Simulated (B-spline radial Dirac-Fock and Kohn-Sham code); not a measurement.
**Pa²⁺: N4-O23O23 lines in intermediate coupling**

System: the Pa²⁺ ion, configuration 1s2 2s2 2p6 3s2 3p6 3d10 4s2 4p6 4d10 4f14 5s2 5p6 5d10 5f2 6s2 6p6 6d1.

Input file task.json (cfg lists n, l and occupation; rrms is the nuclear radius in fm):

```json
{"items": [{
  "Z": 91,
  "q": 2,
  "cfg": [[1, 0, 2], [2, 0, 2], [2, 1, 6], [3, 0, 2], [3, 1, 6], [3, 2, 10], [4, 0, 2], [4, 1, 6], [4, 2, 10], [4, 3, 14], [5, 0, 2], [5, 1, 6], [5, 2, 10], [5, 3, 2], [6, 0, 2], [6, 1, 6], [6, 2, 1]],
  "A": 231,
  "rrms": 5.6995,
  "do": ["binding", "quiet", "double"]
}]}
```

Launch: `python xray_run.py task.json out`

The computed values come from a radial atomic solver: Dirac-Fock ΔSCF + Breit + QED. The two-hole levels come from diagonalising the Coulomb interaction among the jj configurations; intensities are independent-particle Coulomb rates. Kinetic energies are from the vacuum level. The model has no electron correlation. Open outer shells are spectators and are not coupled to the holes.

| kinetic energy (eV) | J | leading jj holes (weight) | leading LS term (weight) | intensity (%) |
| --- | --- | --- | --- | --- |
| 213.9 | 0 | O2O2 (1.00) | ³P0 (0.62) | 12.2 |
| 265.6 | 2 | O2O3 (1.00) | ¹D2 (0.70) | 66.1 |
| 268.3 | 1 | O2O3 (1.00) | ³P1 (1.00) | 0.9 |
| 312.5 | 0 | O3O3 (1.00) | ¹S0 (0.62) | 0.6 |
| 317.7 | 2 | O3O3 (1.00) | ³P2 (0.70) | 20.2 |

The strongest line, by its leading LS label ¹D2, lies at 265.6 eV. The mean weight of the leading component is 1.00 in jj and 0.73 in LS coupling, so jj labels describe these levels better.
